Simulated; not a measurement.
Cl+, configuration [Ne] 3s2 3p4 (the NIST ground configuration). Calculated with a radial shooting solver on a logarithmic mesh with Libxc functionals: non-relativistic Kohn-Sham, exchange-only r2SCAN, spin-polarised, spherical densities, point nucleus; open shells are filled with parallel spins first; meta-GGA in the generalised Kohn-Sham scheme.

Local quantities along the radius. ELF = 1/(1 + alpha^2) is the electron localisation function; alpha = (tau - tau_W)/tau_unif compares the Pauli kinetic energy density with that of the uniform gas (summed over spins); -r V(r) is the screened charge that the Kohn-Sham potential of spin up presents (atomic units); s = |grad rho|/(2 (3 pi^2)^(1/3) rho^(4/3)) is the reduced gradient.

r (bohr)	ELF	alpha	-r V(r)	s
0.006905	1.000	0.01248	16.70	0.4018
0.008778	1.000	0.01360	16.61	0.4102
0.01116	1.000	0.01518	16.50	0.4211
0.01419	1.000	0.01745	16.35	0.4354
0.01818	1.000	0.02100	16.16	0.4547
0.02311	0.999	0.02643	15.92	0.4795
0.02938	0.999	0.03541	15.63	0.5124
0.03735	0.997	0.05140	15.27	0.5564
0.04786	0.993	0.08383	14.82	0.6173
0.06084	0.977	0.1517	14.31	0.6943
0.07734	0.912	0.3110	13.72	0.7849
0.09832	0.676	0.6923	12.94	0.8551
0.125	0.334	1.411	11.97	0.7998
0.1602	0.234	1.807	11.13	0.5288
0.2036	0.406	1.209	10.17	0.3115
0.2589	0.698	0.6570	9.204	0.3145
0.3291	0.839	0.4381	8.093	0.4396
0.4217	0.858	0.4076	7.028	0.6444
0.5361	0.720	0.6240	5.995	0.9323
0.6815	0.223	1.867	4.877	1.153
0.8663	0.103	2.946	4.287	0.6136
1.101	0.549	0.9056	3.718	0.2854
1.411	0.860	0.4028	3.023	0.4995
1.794	0.865	0.3944	2.516	0.8257
2.281	0.757	0.5659	2.102	1.341
2.899	0.456	1.091	1.480	2.338
3.715	0.100	3.004	0.9235	4.698
4.723	0.008	11.09	1.108	10.82
6.004	0.000	59.31	1.051	30.54

On this mesh the ELF has minima near r = 0.16, 0.77 bohr, which separate the shells, and maxima near 0.37 (0.86), 1.6 (0.88).

Timing: the calculation behind this needed 0.1 s (wall time) on one thread (processor not recorded).
